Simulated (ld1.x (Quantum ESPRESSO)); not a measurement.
Before and after: TM potential for francium

- Element: Fr
- Generator: ld1.x (Quantum ESPRESSO) 7.5
- Type: norm-conserving Troullier–Martins (Kleinman–Bylander form)
- Functional: PBE
- Relativity: scalar-relativistic
- Frozen core: [Rn]
- Valence charge: 1
- Reference configuration: 7s1 7p0
- Partial waves: 7p (bound, empty): rc 4.20 bohr; 6d channel at 0.05 Ry: rc 4.25 bohr; 7s (bound): rc 3.70 bohr
- Local potential: the s channel
- Core correction: Bessel-smoothed model core inside 3.00 bohr

Change: all radii but the core radius scaled by about 1.12 (s 4.14, p 4.70, d 4.74 bohr).

Cutoffs: the cutoffs (Ry, on a coarse ladder) from which the occupation-weighted sum of valence levels, in a spherical-Bessel basis at the reference potential, stays within 10 and 1 mRy of its value at 400 Ry; they do not see the model core or the augmentation charge, which bear on the density cutoff. Errors are all-electron minus pseudo energies relative to the spin-unpolarised reference configuration.

Q: How do hardness, ghosts and transferability respond?

A: Both files are so soft that the ladder of cutoffs tells neither apart; the bound ghost in p disappears.

```tsv
quantity	base	changed
cutoff, loose	6 Ry	6 Ry
cutoff, tight	6 Ry	6 Ry
bound ghosts	p	none
error for 7s0.5 7p0, meV [ΔE 1.53 eV]	-4.5	-4.6
error for 7s0 7p1, meV [ΔE 1.61 eV]	-14	-17
```

 A true bound ghost makes a file unfit for plane-wave use even where its test errors are small: the radial tests pick states by their node count and pass the ghost by.

Time and hardware: of two timed runs behind this, the shorter took 0.96 s of wall time and the longer 0.98 s, on one thread (processor not recorded).
